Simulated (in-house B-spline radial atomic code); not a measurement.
Checks on a self-consistent run for Ac16+, [Ne] 3s2 (3p1/2)1 (3p3/2)4 3d10 4s2 4p6 4d10 4f14 5s2 5p6 5d6. All numbers are computed (Dirac-Hartree-Fock, average of the jj configuration; Fermi nucleus of rms radius 5.66974 fm) with an all-electron radial atomic-structure program (B-spline basis), not measured.

```tsv
orbital	q	ε (Eh)	<1/r>	<r²>	small-component weight
1s1/2	2	-3968.00254	115.593	0.00028723	0.11788
2s1/2	2	-750.63487	29.0559	0.00424619	0.027659
2p1/2	2	-722.44854	28.9386	0.00295985	0.027704
2p3/2	4	-603.01008	21.9393	0.00411571	0.023785
3s1/2	2	-199.54093	10.6444	0.027292	0.0095054
3p1/2	1	-187.60843	10.5239	0.0248266	0.0094168
3p3/2	4	-159.45479	8.70111	0.0306727	0.0083138
3d3/2	4	-139.24124	8.58722	0.0231286	0.0081729
3d5/2	6	-133.93528	8.19916	0.0247409	0.0078747
4s1/2	2	-59.85352	4.57124	0.126349	0.0034217
4p1/2	2	-54.08123	4.48904	0.12651	0.0033669
4p3/2	4	-46.84831	3.84971	0.15266	0.0029198
4d3/2	4	-37.67047	3.66565	0.152865	0.0027071
4d5/2	6	-36.30022	3.5315	0.161319	0.0025991
4f5/2	6	-24.21544	3.26755	0.154457	0.0022685
4f7/2	8	-23.89718	3.22151	0.158208	0.0022303
5s1/2	2	-21.31231	2.03626	0.535559	0.0010917
5p1/2	2	-18.93282	1.94815	0.575574	0.0010284
5p3/2	4	-17.13455	1.73564	0.676891	0.00090162
5d3/2	2.4	-13.62700	1.57057	0.799879	0.00076925
5d5/2	3.6	-13.33289	1.52548	0.837099	0.00074018
```

Electron-electron repulsion V_ee = 8281.4283 hartree.

Problem. What total energy follows from the eigenvalues?

Solution. The eigenvalues count the repulsion twice, so E = Σqε - V_ee = -17229.246 - 8281.428 = -25510.674 hartree; the run printed -25510.674.

Problem. Does the Dirac virial theorem hold?

Solution. For a point nucleus E = -2c²Σq·w, with w the small-component weight. Here Σq·w = 0.67874 and c = 137.0360, so the ratio E/(-2c²Σq·w) is 1.000738; the finite nucleus accounts for the departure from 1.

Problem. What diamagnetic shielding (Lamb formula) and susceptibility (Langevin formula) do the radii give?

Solution. σ = (α²/3)Σq<1/r> = 724.015/(3·137.036²) = 12852 ppm, and χ = -0.79199×10⁻⁶·Σq<r²> = -12.06×10⁻⁶ cm³/mol with Σq<r²> = 15.226 bohr². Both are non-relativistic formulas without the paramagnetism of open shells; for so heavy an element the full relativistic shielding is larger by tens of per cent and can be twice as large.

The run behind this needed 0.85 s (wall time) on one thread (processor not recorded).
